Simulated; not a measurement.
Ac23+, 66 electrons, occupied as [Kr] 4d10 4f14 5s2 5p4. Calculated with a radial shooting solver on a logarithmic mesh with Libxc functionals: Dirac Kohn-Sham, LDA (Slater exchange, Perdew-Wang correlation), spin-unpolarised, spherical densities, point nucleus; open shells fill j = l - 1/2 first.

Spin-orbit splittings of the eigenvalues, e(l+1/2) - e(l-1/2), with zeta = 2 splitting/(2l+1) and mean radii in bohr:

shell  occ.  splitting (eV)  zeta (eV)  <r> j=l-1/2  <r> j=l+1/2
2p        6            3249       2166      0.04833      0.05814
3p        6           743.4      495.6       0.1454       0.1631
3d       10           153.7      61.47       0.1409       0.1461
4p        6           193.1      128.7       0.3347       0.3698
4d       10           36.17      14.47       0.3668       0.3773
4f       14           9.339      2.668       0.3662       0.3712
5p        4           54.30      36.20       0.6898       0.7454
5d        0           9.884      3.954       0.7894       0.8047
5f        0           2.381     0.6803       0.8832       0.8893
6p        0           23.10      15.40        1.186        1.259

Run time: the run behind this took 0.16 s on one thread (processor not recorded).
